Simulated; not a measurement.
All-electron atom: Pd+ in [Kr] 4d7 5p2 (not the ground configuration).

Method: scalar-relativistic Kohn-Sham, PBE, spin-polarised, spherical densities, finite nucleus; open shells are filled with parallel spins first (spin-orbit coupling, left out, can overturn this in heavy ions); Fermi nuclear charge, rms radius 4.5318 fm; computed with a radial shooting solver on a logarithmic mesh with Libxc functionals.

Energy parts (Ry):
| part | energy |
|---|---|
| total | -10089.45343 |
| kinetic | 10465.14712 |
| electron-nucleus | -24308.10675 |
| Hartree | 4039.65342 |
| exchange-correlation | -286.14723 |

Orbitals (lengths in bohr, moments of r in powers of bohr; <r^-3> diverges for s and p1/2):
| orbital | occ. | eigenvalue (Ry) | <r^2> | <1/r> | <r^-3> |
|---|---|---|---|---|---|
| 1s up | 1 | -1777.816 | 0.001371 | 48.23 | - |
| 1s down | 1 | -1777.814 | 0.001371 | 48.23 | - |
| 2s up | 1 | -261.0770 | 0.02256 | 10.94 | - |
| 2s down | 1 | -261.0352 | 0.02256 | 10.94 | - |
| 2p up | 3 | -234.2476 | 0.01777 | 10.58 | 3503 |
| 2p down | 3 | -234.2146 | 0.01777 | 10.58 | 3504 |
| 3s up | 1 | -48.49005 | 0.1646 | 3.827 | - |
| 3s down | 1 | -48.46737 | 0.1645 | 3.827 | - |
| 3p up | 3 | -39.67405 | 0.1666 | 3.646 | 618.3 |
| 3p down | 3 | -39.64800 | 0.1665 | 3.646 | 618.1 |
| 3d up | 5 | -25.67826 | 0.1526 | 3.419 | 84.17 |
| 3d down | 5 | -25.63883 | 0.1525 | 3.419 | 84.14 |
| 4s up | 1 | -8.02267 | 0.9981 | 1.464 | - |
| 4s down | 1 | -7.84448 | 0.9940 | 1.469 | - |
| 4p up | 3 | -5.48208 | 1.203 | 1.319 | 101.8 |
| 4p down | 3 | -5.29617 | 1.199 | 1.323 | 102.6 |
| 4d up | 5 | -1.84420 | 2.119 | 1.000 | 8.641 |
| 4d down | 2 | -1.65065 | 2.129 | 1.001 | 8.688 |
| 5s up | 0 | -1.19826 | 7.562 | 0.4966 | - |
| 5s down | 0 | -1.03061 | 7.690 | 0.4917 | - |
| 5p up | 2 | -0.74485 | 11.49 | 0.3986 | 8.975 |
| 5p down | 0 | -0.58631 | 11.85 | 0.3929 | 8.628 |
| 5d up | 0 | -0.26728 | 33.00 | 0.2351 | 0.4516 |

The highest occupied level is 5p up at -10.134 eV. The configuration is held as typed, so some empty levels lie below it. Spin moment in Bohr magnetons: 5. Summed over all electrons, <r^2> = 50.03 bohr^2, which gives a Langevin (diamagnetic) susceptibility term of -39.6 x 10^-6 cm^3/mol. The spin density at the nucleus is -2.625 e/bohr^3 (1s -0.168, 2s -1.083, 3s 0.473, 4s -1.847). The electron density at the nucleus is 1.36e+05 e/bohr^3 (large components only).

Run time: the run behind this took 0.29 s (wall time) on one thread (processor not recorded).
